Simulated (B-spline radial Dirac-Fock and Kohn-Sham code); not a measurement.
Rf⁹⁹⁺: scattering cross sections and density moments

System: Rf⁹⁹⁺, configuration [He] 2s2 2p1 (predicted ground configuration).

Level of theory: Dirac-Fock orbitals of the configuration average with a finite nucleus; a radial B-spline solver.

```
Sum of ⟨r⟩                          : 0.1550 bohr
Sum of ⟨r²⟩                         : 0.007560 bohr²
Sum of ⟨1/r⟩                        : 428.76 per bohr
Langevin diamagnetic susceptibility : -0.00599 × 10⁻⁶ cm³/mol
Lamb shielding (α²/3)Σ⟨1/r⟩         : 7611 ppm
```

Coherent scattering is the Thomson cross section weighted by f₀², without anomalous dispersion; incoherent scattering is Klein-Nishina weighted by S. The Lamb formula is the non-relativistic shielding expression. Electron correlation is left out. A dash stands where the photon energy is too low for the impulse approximation behind that column.

| hν (keV) | coherent (b) | incoherent (b) | incoherent per electron (b) |
| --- | --- | --- | --- |
| 2 | 16.63 | – | – |
| 5 | 16.60 | – | – |
| 8.0478 | 16.55 | – | – |
| 10 | 16.51 | – | – |
| 17.4793 | 16.27 | – | – |
| 30 | 15.61 | – | – |
| 200 | 4.789 | – | – |
| 500 | 1.505 | 1.095 | 0.219 |

Values without a named source are computed, but for edge energies of neutral atoms, which are taken from tables.
